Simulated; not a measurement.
Program: an electronic-structure code.

Input file:

```yaml
crystal:
  periodic: [false, false, false]
  atoms:
    - { symbol: B, position_ang: [-0.10158, -0.515814, -0.240473] }
    - { symbol: H, position_ang: [-0.167078, -1.2795, 0.688277] }
    - { symbol: "N", position_ang: [1.165314, 0.00418, -0.536874] }
    - { symbol: H, position_ang: [2.007155, -0.283113, -0.05991] }
    - { symbol: H, position_ang: [1.33851, 0.612439, -1.325726] }
    - { symbol: C, position_ang: [-1.380226, -0.092739, -1.050374] }
    - { symbol: H, position_ang: [-1.907783, -0.975619, -1.431899] }
    - { symbol: H, position_ang: [-2.09279, 0.41376, -0.386305] }
    - { symbol: H, position_ang: [-1.180055, 0.575423, -1.89574] }
    - { symbol: S, position_ang: [0.610487, 2.813587, 1.792787] }
    - { symbol: H, position_ang: [0.761695, 1.78474, 0.929097] }
    - { symbol: H, position_ang: [0.17635, 2.007855, 2.779537] }
basis:
  gaussian: { orbitals: "6-31G*" }
hamiltonian:
  xc: pbe0
  dispersion: d4
neb:
  order_check: false
  images: 7
  f_tol: 0.05
  max_iterations: 8
  final_atoms:
    - { symbol: B, position: [0.10286471, 0.77014425, -0.4929694] }
    - { symbol: H, position: [-0.54848398, -0.66493727, 2.89278245] }
    - { symbol: "N", position: [1.31343059, 0.11958443, -0.75719784] }
    - { symbol: H, position: [1.34089774, -0.75516937, -1.25917192] }
    - { symbol: H, position: [2.22261165, 0.45217338, -0.47532004] }
    - { symbol: C, position: [-1.2771179, 0.1775207, -0.97427469] }
    - { symbol: H, position: [-1.16841414, -0.79722772, -1.46342398] }
    - { symbol: H, position: [-1.97191195, 0.05408881, -0.13519716] }
    - { symbol: H, position: [-1.7662106, 0.85413484, -1.6857117] }
    - { symbol: S, position: [0.05118066, 2.35801463, 0.43054868] }
    - { symbol: H, position: [1.3721372, 2.5165627, 0.64486049] }
    - { symbol: H, position: [-0.44098498, -0.01969037, 2.53747212] }
  initial_path: idpp
```

Run as:

```bash
$ dft run input.yaml --threads 1 --pin off --max-ram 2048MiB --backend cpu --events-out ev --progress --plain --runs-dir out
```

Does this input run?

The input was rejected before any iteration.

```
Error: 12 input errors — fix all and re-run
  1. invalid value for `neb.final_atoms`: atom 0 takes position alone, and under basis.gaussian position_ang alone
  2. invalid value for `neb.final_atoms`: atom 1 takes position alone, and under basis.gaussian position_ang alone
  3. invalid value for `neb.final_atoms`: atom 2 takes position alone, and under basis.gaussian position_ang alone
  4. invalid value for `neb.final_atoms`: atom 3 takes position alone, and under basis.gaussian position_ang alone
  5. invalid value for `neb.final_atoms`: atom 4 takes position alone, and under basis.gaussian position_ang alone
  6. invalid value for `neb.final_atoms`: atom 5 takes position alone, and under basis.gaussian position_ang alone
  7. invalid value for `neb.final_atoms`: atom 6 takes position alone, and under basis.gaussian position_ang alone
  8. invalid value for `neb.final_atoms`: atom 7 takes position alone, and under basis.gaussian position_ang alone
  9. invalid value for `neb.final_atoms`: atom 8 takes position alone, and under basis.gaussian position_ang alone
 10. invalid value for `neb.final_atoms`: atom 9 takes position alone, and under basis.gaussian position_ang alone
 11. invalid value for `neb.final_atoms`: atom 10 takes position alone, and under basis.gaussian position_ang alone
 12. invalid value for `neb.final_atoms`: atom 11 takes position alone, and under basis.gaussian position_ang alone
```

The PBE0-D4/6-31G* path search behind this (12 atoms in its input) lasted 0.02 s of wall time on one thread of Intel Xeon 6975P-C (Granite Rapids). The host was shared, and the program was a development build.
